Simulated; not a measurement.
Reactions of `CN=C1N[SiH2]1`.

Program: an electronic-structure code. Geometries: PBE0-D4/def2-TZVP. ΔE: electronic, gas phase. CBS: MP2 limit from def2 TZ/QZ plus the TZ coupled-cluster correction, frozen cores. This one scheme is used for every species, atoms too. Double bonds are as drawn, so ΔE can hold a change between cis and trans. No spin–orbit coupling; open shells (•) take unrestricted orbitals. Spin–orbit coupling would lower the free atoms: a little for C, Si. Each species was taken in one conformer, which may not be the lowest.

(1) Order these by ΔE at CCSD(T)/CBS, lowest first. (Estimate.)
A. `C/N=C1\N[SiH2]1` → `C1=NC[SiH2]N1`
B. `C/N=C1\N[SiH2]1` → 2 C• + 6 H• + 2 N• + Si•
C. `C/N=C1\N[SiH2]1` → `C=N/C=N/[SiH3]`
D. `C/N=C1\N[SiH2]1` → `NC1N=C1[SiH3]`

Largest T1 diagnostic: 0.015, for `C=N/C=N/[SiH3]`.

Results:

(1) A (-189.2 kJ/mol), C (-67.8 kJ/mol), D (+43.3 kJ/mol), B (+4034.3 kJ/mol).

Wall time of a run on species here: PBE0-D4/def2-TZVP vibrational analysis, 2.7 min. It ran on 4 threads (processor not recorded). Development build of the program.
